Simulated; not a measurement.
Reactions of CH₆SeSn, SMILES `[CH3][SnH2][SeH]`.

Calculated with an electronic-structure code (gas phase, PBE0-D4/def2-TZVP geometries, no zero-point term in ΔE). CCSD(T)/CBS is the MP2 limit (def2-TZVPP, def2-QZVPP) plus CCSD(T) − MP2 in def2-TZVPP, frozen cores. This one scheme is used for every species, atoms too. DFT in def2-TZVPP. B3LYP here is the variant with VWN-RPA as its local correlation; programs differ in this. Open shells (•) are unrestricted, without spin–orbit coupling. Spin–orbit coupling would lower the free atoms: a little for C; clearly for Se; strongly for Sn. def2 core potentials past Kr. Bonds to Ge, Se, Sn are less sure, by a few kJ/mol each and by 10 to 20 or more in all where they break to atoms, as the def2 sets lack core-valence functions. Scalar relativity is left out up to krypton. One conformer a species, not always the lowest. Close contacts that the SMILES don't draw, and that count in the energies: Se···Al 2.75 Å in `[AlH2][BH]C[SeH]`.

| reaction | B3LYP-D4 (kJ/mol) | r2SCAN-D4 (kJ/mol) | PBE0-D4 (kJ/mol) | CCSD(T)/CBS(def2) (kJ/mol) |
| --- | --- | --- | --- | --- |
| `[CH3][SnH2][SeH]` → C• + 6 H• + Se• + Sn• | 2633 | 2642 | 2626 | 2670 |
| `[CH3][SnH2][SeH]` + `N[SiH](N)N` → `CN[SiH](N)N` + `[SeH][SnH3]` | 67 | 71 | 67 | 79 |
| `[CH3][SnH2][SeH]` + `B[CH2][GeH2][Cl]` → `[Cl][SnH2][SeH]` + `B[CH2][GeH2][CH3]` | -21 | -25 | -23 | -21 |
| `[CH3][SnH2][SeH]` + H₂S → `[SH][SnH2][SeH]` + CH₄ | -86 | -87 | -85 | -80 |
| `[CH3][SnH2][SeH]` + `C[BH][AlH2]` → `[AlH2][BH]C[SeH]` + `[CH3][SnH3]` | 110 | 104 | 102 | 108 |
| `[CH3][SnH2][SeH]` → `[CH2]` (triplet) + `[SeH][SnH3]` | 457 | 442 | 461 | 472 |
| `[CH3][SnH2][SeH]` + H₂ → `[SeH][SnH3]` + CH₄ | -41 | -39 | -41 | -31 |
| `[CH3][SnH2][SeH]` + `C[SiH](S)[SiH2]Cl` → `C[SiH](S)[SeH]` + `[CH3][SnH2][SiH2]Cl` | -2 | -4 | -4 | -5 |
| `[CH3][SnH2][SeH]` + `CSC#[C][AlH2]` → `CSC#C[SeH]` + `[CH3][SnH2][AlH2]` | 150 | 151 | 140 | 157 |
| `[CH3][SnH2][SeH]` → `[CH3]`• + `[SeH][SnH2]`• | 273 | 266 | 286 | 309 |

Largest T1 diagnostic: 0.015, for `[SeH][SnH2]`•.

Wall-clock times of runs on species here (2 to 14 atoms): PBE0-D4/def2-TZVPP single point (23 runs), 0.05 to 6 s each; B3LYP-D4/def2-TZVPP single point (23 runs), 0.1 to 9 s each; MP2/def2-QZVPP single point (18 runs), 4.7 to 35 s each; CCSD(T)/def2-TZVPP single point (23 runs), 0.1 s to 4.9 min each. They ran on 2 to 4 threads of various AMD EPYC and Arm Neoverse processors (where recorded). Some hosts were shared, and the program was a development build.
